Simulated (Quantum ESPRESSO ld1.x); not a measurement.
All-electron atom: Lr17+ in [Hg] 5f6.

Calculated with ld1.x of Quantum ESPRESSO 7.5: Dirac Kohn-Sham, PW91, spin-unpolarised, spherical densities, point nucleus; open shells fill j = l - 1/2 first.

Energy parts (hartree):
total: -37696.42
kinetic: 50167.66
electron-nucleus: -99921.46
Hartree: 12640.93
exchange-correlation: -583.55

Orbitals (lengths in bohr, moments of r in powers of bohr; <r^-3> diverges for s and p1/2):
\begin{tabular}{lrrrrrr}
orbital & occ. & eigenvalue (hartree) & <r> & <1/r> & <r^-3> & <r^2> \\ \hline
1s1/2 & 2 & -5667.4178 & 0.01138 & 154.8 & - & 0.0001856 \\
2s1/2 & 2 & -1117.7373 & 0.04689 & 40.21 & - & 0.002683 \\
2p1/2 & 2 & -1081.0585 & 0.03730 & 39.97 & - & 0.001798 \\
2p3/2 & 4 & -829.4102 & 0.04918 & 26.01 & 53700 & 0.002953 \\
3s1/2 & 2 & -301.5973 & 0.1231 & 14.34 & - & 0.01751 \\
3p1/2 & 2 & -285.1223 & 0.1149 & 14.19 & - & 0.01555 \\
3p3/2 & 4 & -225.4214 & 0.1361 & 10.48 & 14020 & 0.02156 \\
3d3/2 & 4 & -200.9355 & 0.1165 & 10.38 & 2523 & 0.01594 \\
3d5/2 & 6 & -189.7819 & 0.1225 & 9.735 & 1801 & 0.01750 \\
4s1/2 & 2 & -91.1721 & 0.2648 & 6.138 & - & 0.07939 \\
4p1/2 & 2 & -83.5525 & 0.2616 & 6.008 & - & 0.07814 \\
4p3/2 & 4 & -67.0873 & 0.3014 & 4.739 & 3948 & 0.1032 \\
4d3/2 & 4 & -55.5012 & 0.2942 & 4.570 & 683.9 & 0.09965 \\
4d5/2 & 6 & -52.6373 & 0.3053 & 4.342 & 472.8 & 0.1071 \\
4f5/2 & 6 & -37.3927 & 0.2863 & 4.114 & 124.7 & 0.09496 \\
4f7/2 & 8 & -36.5805 & 0.2915 & 4.029 & 114.7 & 0.09832 \\
5s1/2 & 2 & -31.0338 & 0.5301 & 2.824 & - & 0.3142 \\
5p1/2 & 2 & -27.8202 & 0.5433 & 2.710 & - & 0.3313 \\
5p3/2 & 4 & -23.2947 & 0.6192 & 2.235 & 1091 & 0.4295 \\
5d3/2 & 4 & -18.6211 & 0.6588 & 2.048 & 170.2 & 0.4898 \\
5d5/2 & 6 & -17.9194 & 0.6809 & 1.963 & 116.7 & 0.5228 \\
6s1/2 & 2 & -13.6716 & 1.010 & 1.391 & - & 1.130 \\
5f5/2 & 6 & -12.4028 & 0.7761 & 1.657 & 23.77 & 0.6875 \\
5f7/2 & 0 & -12.2513 & 0.7871 & 1.629 & 21.83 & 0.7067 \\
\end{tabular}

The highest occupied level is 5f5/2 at -337.50 eV. For comparison, the ionisation energy in NIST's Atomic Spectra Database is 374 eV (theoretical). In exact Kohn-Sham theory the highest level is minus the ionisation energy, but local and semilocal functionals leave it too shallow, through self-interaction and a potential that decays too fast; potentials with the right tail come closer.

Beside tabulated values, note that spin-unpolarised runs miss the spin-polarisation part of the exchange energy of open shells.

The run behind this took 1.5 s on one thread (processor not recorded).
